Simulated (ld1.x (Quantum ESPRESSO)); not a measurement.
# An all-electron radial function and its pseudo partner (Np)

Columns: radius, all-electron u(r) and pseudo u(r) of the 7p shell (level -1.49 eV) of neptunium in the configuration [Xe] 4f14 5d10 5f4 6s2 6p6 6d1 7s1.5 7p0.5; PBE, scalar-relativistic, PAW scheme, ld1.x (Quantum ESPRESSO) 7.5.

| r (bohr) | all-electron | pseudo |
| --- | --- | --- |
| 0.215 | 0.0591 | 0.0345 |
| 0.430 | -0.0459 | 0.1261 |
| 0.645 | -0.1088 | 0.2430 |
| 0.860 | 0.0067 | 0.3461 |
| 1.075 | 0.1283 | 0.4029 |
| 1.290 | 0.1885 | 0.3977 |
| 1.505 | 0.1879 | 0.3354 |
| 1.720 | 0.1458 | 0.2361 |
| 1.935 | 0.0805 | 0.1248 |
| 2.150 | 0.0057 | 0.0209 |
| 2.365 | -0.0698 | -0.0672 |
| 2.580 | -0.1411 | -0.1411 |
| 2.795 | -0.2056 | -0.2056 |
| 3.010 | -0.2623 | -0.2623 |
| 3.225 | -0.3109 | -0.3109 |
| 3.440 | -0.3516 | -0.3516 |
| 3.655 | -0.3849 | -0.3849 |
| 3.870 | -0.4111 | -0.4111 |
| 4.085 | -0.4310 | -0.4310 |
| 4.300 | -0.4450 | -0.4450 |
| 4.515 | -0.4538 | -0.4538 |
| 4.730 | -0.4581 | -0.4581 |
| 4.945 | -0.4585 | -0.4585 |
| 5.160 | -0.4555 | -0.4555 |
| 5.375 | -0.4497 | -0.4497 |
| 5.590 | -0.4416 | -0.4416 |

(1) How many radial nodes do the two functions have?

(2) At about which radius was the pseudo-wave matched?

(3) Is the pseudo-wave norm-conserving?

Results:

(1) The all-electron 7p function has n − l − 1 = 5 (the table is too coarse to show those close to the nucleus); the pseudo-wave has 1, since 1 lower shell of the same l stays in the valence.

(2) 2.75 bohr, where the columns begin to agree (steps of 0.21 bohr).

(3) No, it belongs to a PAW set: the norm inside the radius is not constrained, and the difference is carried by the augmentation charge.

Cost: the run behind this took 2.2 s of wall time on one thread (processor not recorded).
